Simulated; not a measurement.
Ni tetraethynylporphyrin (C₂₈H₁₂N₄Ni), 45 atoms. Hardware: 2 threads of AMD EPYC 7R13 on a shared host and a share (18 GiB) of an NVIDIA H100 80GB HBM3.

Correlated methods freeze 37 core orbitals; core or outer-core shells of Ni are correlated, in sets that lack core-valence functions. Single mean-field runs in def2-SVP, def2-TZVP are fitted with def2-universal-jkfit.

Task: How many basis functions does each of these runs have, and roughly what does it cost? PBE-D4/def2-SVP, charge 0 singlet, energy and forces, from earlier orbitals; PBE-D4/def2-SVP, charge 0 triplet, energy with a search over starts; PBE0-D4/def2-SVP, charge 0 singlet, energy and forces, from earlier orbitals; r2SCAN-D4/def2-SVP, charge -1 doublet at the geometry of the charge 0 singlet, energy, from earlier orbitals; RPA@PBE/def2-SVP, charge 0 singlet, energy, from earlier orbitals; ωB97X-V/def2-SVP, charge 0 triplet, energy, from earlier orbitals; PBE0-D4/def2-TZVP, charge 0 singlet, energy, from earlier orbitals; MP2/def2-SVP, charge 0 singlet, energy, from earlier orbitals; ωB97X-V/def2-SVP, charge -1 doublet at the geometry of the charge 0 singlet, energy, from earlier orbitals; RPA@PBE/def2-SVP, charge 0 triplet, energy, from earlier orbitals; PBE-D4/def2-SVP, charge 1 doublet at the geometry of the charge 0 singlet, energy, from earlier orbitals; PBE-D4/def2-SVP, charge 0 triplet, energy, from earlier orbitals.

Result: Other jobs shared the machine, so times can vary by a factor of up to 3.

```
                                                                                                         run  functions  fitting or Cholesky vectors  wall time  peak host memory (GiB)
                                 PBE-D4/def2-SVP, charge 0 singlet, energy and forces, from earlier orbitals        539                         2888      6.5 s                     1.1
                                PBE0-D4/def2-SVP, charge 0 singlet, energy and forces, from earlier orbitals        539                         2888      9.5 s                     1.5
                                           RPA@PBE/def2-SVP, charge 0 singlet, energy, from earlier orbitals        539                         5632       10 s                     3.5
                                          PBE0-D4/def2-TZVP, charge 0 singlet, energy, from earlier orbitals       1109                         2888       11 s                     1.3
                                            PBE-D4/def2-SVP, charge 0 triplet, energy, from earlier orbitals        539                         2888       12 s                     1.3
r2SCAN-D4/def2-SVP, charge -1 doublet at the geometry of the charge 0 singlet, energy, from earlier orbitals        539                         2888       18 s                     1.6
                                               MP2/def2-SVP, charge 0 singlet, energy, from earlier orbitals        539                         5632       19 s                     1.4
    PBE-D4/def2-SVP, charge 1 doublet at the geometry of the charge 0 singlet, energy, from earlier orbitals        539                         2888       20 s                     1.3
                                           RPA@PBE/def2-SVP, charge 0 triplet, energy, from earlier orbitals        539                         5632       22 s                     3.6
  ωB97X-V/def2-SVP, charge -1 doublet at the geometry of the charge 0 singlet, energy, from earlier orbitals        539                         2888       26 s                     1.8
                                         PBE-D4/def2-SVP, charge 0 triplet, energy with a search over starts        539                         2888       40 s                     1.6
                                           ωB97X-V/def2-SVP, charge 0 triplet, energy, from earlier orbitals        539                         2888       61 s                     1.9
```
